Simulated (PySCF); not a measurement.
# SMILES CC(=O)B1C=CC=CN1, C6H8BNO

Geometry:
| atom | x (Å) | y (Å) | z (Å) |
| --- | --- | --- | --- |
| C1 | 2.844 | 0.212 | 0.111 |
| C2 | 1.699 | -0.755 | 0.317 |
| O3 | 1.913 | -1.907 | 0.660 |
| B4 | 0.209 | -0.234 | 0.078 |
| C5 | -0.290 | 1.128 | -0.341 |
| C6 | -1.639 | 1.314 | -0.474 |
| C7 | -2.552 | 0.269 | -0.231 |
| C8 | -2.110 | -0.966 | 0.147 |
| N9 | -0.795 | -1.205 | 0.296 |
| H10 | 3.801 | -0.267 | 0.306 |
| H11 | 2.713 | 1.063 | 0.775 |
| H12 | 2.816 | 0.581 | -0.912 |
| H13 | 0.353 | 1.975 | -0.544 |
| H14 | -2.043 | 2.274 | -0.771 |
| H15 | -3.610 | 0.444 | -0.345 |
| H16 | -2.801 | -1.777 | 0.336 |
| H17 | -0.515 | -2.137 | 0.580 |

The calculation used PySCF 2.14.0, TDDFT BHandHLYP/def2-SVPD excited states, vertical, gas phase. Geometry: GFN2-xTB.

Q: Give the one- and two-photon strengths of the lowest singlets.

A: δ for parallel linear polarisation; σ at the peak of a Lorentzian of half width 0.1 eV, single beam; Ω is circular over linear.
| state | E (eV) | f | photon λ (nm) | δ (au) | σ (GM) | Ω | main |
| --- | --- | --- | --- | --- | --- | --- | --- |
| S1 | 3.63 | 0.000 | 684 | 0.37 | 0.00 | 1.50 | HOMO−1→LUMO 0.73, HOMO−1→LUMO+1 0.17 |
| S2 | 4.89 | 0.217 | 507 | 372 | 3.26 | 0.50 | HOMO→LUMO 0.93 |
| S3 | 5.61 | 0.139 | 442 | 290 | 3.34 | 0.73 | HOMO→LUMO+1 0.88 |
| S4 | 6.17 | 0.000 | 402 | 1.42 | 0.02 | 1.50 | HOMO−1→LUMO+1 0.70, HOMO−1→LUMO 0.22 |
| S5 | 6.20 | 0.001 | 400 | 51.8 | 0.73 | 1.50 | HOMO→LUMO+2 0.93 |

Timing: a run of the PySCF calculation behind this (17 atoms in its input) took 71 s (wall time) on one thread of Arm Neoverse V1. The host was shared, so the time is rough.
